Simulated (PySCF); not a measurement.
Telling isomers of C₆H₈ClFO₂ apart by NMR

[PySCF 2.14.0 with density-fitted response routines: shielding tensors at PBE0/pcSseg-1 (GIAO); geometry from GFN2-xTB; single conformer; no solvent; fast rotation and ring inversion assumed for equivalent nuclei; non-relativistic]

Scale: ¹H, ¹³C vs TMS (reference shieldings calculated alike). Splittings of carbon signals by F and P are missing where no couplings were computed. Where no couplings were computed, multiplicities follow the n + 1 count of equivalent neighbours, and m marks all less simple cases (inequivalent or close neighbours, rings, F or P nearby). Shifts are as computed. Against solution values, carbons near 30 ppm lie about +3 ppm off and those near 130 ppm about +5 ppm; carbons on Cl a further +6 ppm. Of 1211 compounds with measured shifts, 218 miss one by over three times the rms of a fit or turn the order of signals round; such compounds aren't used in these exercises. Carbons bonded to Cl come out too deshielded.

(1) Tabulate the signals of `CO[C@]1(C(=O)Cl)C[C@H](F)C1`, `CO[C@@]1(C(=O)Cl)C[C@@]1(C)F`, `CO[C@@]1(C)C[C@@]1(F)C(=O)Cl` and their relative energies.

(2) What is the quickest way to tell CO[C@]1(C(=O)Cl)C[C@H](F)C1 from CO[C@@]1(C)C[C@@]1(F)C(=O)Cl?

(3) What is the quickest way to tell CO[C@]1(C(=O)Cl)C[C@H](F)C1 from CO[C@@]1(C(=O)Cl)C[C@@]1(C)F?

(4) What is the quickest way to tell CO[C@@]1(C(=O)Cl)C[C@@]1(C)F from CO[C@@]1(C)C[C@@]1(F)C(=O)Cl?

Results:

(1) 
| SMILES | carbon types | δC | δH | E rel. (kcal/mol) |
| --- | --- | --- | --- | --- |
| CO[C@]1(C(=O)Cl)C[C@H](F)C1 | 2×C 1×CH 2×CH2 1×CH3 | 192.5, 81.0, 79.3, 54.5, 42.9 | 4.88 (m, 1H), 3.37 (s, 3H), 2.93 (m, 2H), 2.61 (m, 2H) | 0.0 |
| CO[C@@]1(C(=O)Cl)C[C@@]1(C)F | 3×C 1×CH2 2×CH3 | 187.5, 91.8, 73.9, 58.3, 28.4, 16.9 | 3.61 (s, 3H), 1.71 (m, 1H), 1.69 (m, 3H), 1.33 (m, 1H) | 4.7 |
| CO[C@@]1(C)C[C@@]1(F)C(=O)Cl | 3×C 1×CH2 2×CH3 | 178.8, 86.4, 78.2, 58.4, 36.9, 17.4 | 3.36 (s, 3H), 2.11 (m, 1H), 1.69 (s, 3H), 1.59 (m, 1H) | 5.3 |

Energies are electronic energies at PBE0/pcSseg-1 on these geometries, without zero-point or thermal terms, each for the one conformer computed, which needn't be the lowest.

(2) Count the carbon signals: 5 against 6. The first has an sp3 CH bonded to F at 81.0 ppm, the second a methyl carbon (CH3) at 17.4 ppm. Their most deshielded carbons lie at 192.5 and 178.8 ppm. In the proton spectra the most deshielded non-exchanging signals are 4.88 (m, 1H) and 3.36 (s, 3H).

(3) Count the carbon signals: 5 against 6. The first has an sp3 CH bonded to F at 81.0 ppm, the second a methyl carbon (CH3) at 16.9 ppm. Their most deshielded carbons lie at 192.5 and 187.5 ppm. In the proton spectra the most deshielded non-exchanging signals are 4.88 (m, 1H) and 3.61 (s, 3H).

(4) Both give the same number of carbon signals, with the same numbers of each carbon type, so the positions decide. The first has a carbonyl carbon (C) at 187.5 ppm, the second a carbonyl carbon (C) at 178.8 ppm.

Cost: 3 timed runs behind this (PBE0/pcSseg-1 NMR shielding; inputs of 18 atoms) took 41 s to 2.3 min of wall time each, on one thread of Arm Neoverse V1 (where recorded). Some hosts were shared with other jobs.
